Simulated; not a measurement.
Results at the PBE0-D4/def2-TZVP geometry: HOMO energy (ωB97M-V/def2-TZVPP) -9.29 eV; HOMO energy (PBE/def2-TZVPP) -5.75 eV; HOMO energy (B3LYP/def2-TZVPP) -6.78 eV.

Each molecule was computed in one conformer, which needn't be the lowest.

Problem. Which molecule gave them?
A. `BN=CO`
B. `F[CH](F)[SnH2][SH]`
C. `OC(F)S[SiH3]`
D. `COC(C)S`

Solution. D. The others give `OC(F)S[SiH3]`: -9.80, -6.34, -7.36; `BN=CO`: -10.05, -6.54, -7.63; `F[CH](F)[SnH2][SH]`: -9.57, -6.13, -7.15.

B3LYP here is the variant with VWN-RPA as its local correlation; programs differ in this.

Wall-clock times of runs on species here: PBE0-D4/def2-TZVP vibrational analysis (3 runs), 2 to 2.7 min each. They ran on 2 to 4 threads of Arm Neoverse N1 or Arm Neoverse V1 (where recorded). Some shared hosts; development build.
